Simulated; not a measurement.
## Reading a saddle point

A first-order saddle point of CH6S2Si, singlet, PBE0-D4/def2-TZVP, with one imaginary mode of 527i cm⁻¹:

Si1  (-0.631, 0.195, 0.015)
S2  (1.222, 0.938, -1.302)
S3  (-1.643, -0.547, -1.558)
H4  (0.215, 0.163, -2.014)
H5  (-1.028, 1.475, 0.666)
C6  (0.204, -0.901, 1.263)
H7  (0.601, 2.081, -1.639)
H8  (0.738, -1.715, 0.771)
H9  (-0.568, -1.348, 1.897)
H10  (0.892, -0.342, 1.901)
(Å)

Basis: def2-TZVPP and def2-QZVPP; cores frozen in the correlated methods. Extrapolation: Hartree–Fock as exp(−7.88 √X), correlation as X^−2.97.

Problem. Which contacts change along the imaginary mode, and what lies on either side? (A judgement: the text doesn't fix the answer.)

Solution. The calculation gives: The step is CH₆S₂Si ([CH3][SiH]([SH])[SH]) → CH₄SSi ([CH3][SiH][S]) + H₂S (still joined by a long Si–S bond), with the molecules in contact on both sides. Shortening one way: S2–H4; lengthening the same way: Si1–S2, S3–H4.
| pair | one side (Å) | saddle (Å) | other side (Å) |
| --- | --- | --- | --- |
| S2–H4 | 3.48 | 1.46 | 1.35 |
| Si1–S2 | 2.14 | 2.39 | 2.55 |
| S3–H4 | 1.34 | 2.04 | 3.32 |

Problem. Which side is lower, and how far does the saddle lie above each? (Judge from chemistry; the value comes from the calculation.)

Solution. The calculation gives: The side with Si1–S2, S3–H4 short is lower by 1.404 eV; the saddle lies 1.644 eV above it and 0.240 eV above the other (CCSD(T) at an estimated basis limit (MP2 extrapolated from triple and quadruple zeta, plus CCSD(T) − MP2 in triple zeta); electronic energies).

T1 diagnostic: at most 0.013.

Labels in which every atom is bracketed show which atoms are joined, not bond orders.

For scale, one of the runs: CCSD(T)/def2-TZVPP, 241 basis functions (an equivalent command: `dft run in.yaml --threads 4`). Hardware: 4 CPU threads, shared host. Wall time 89 s; peak host memory 4.2 GiB.
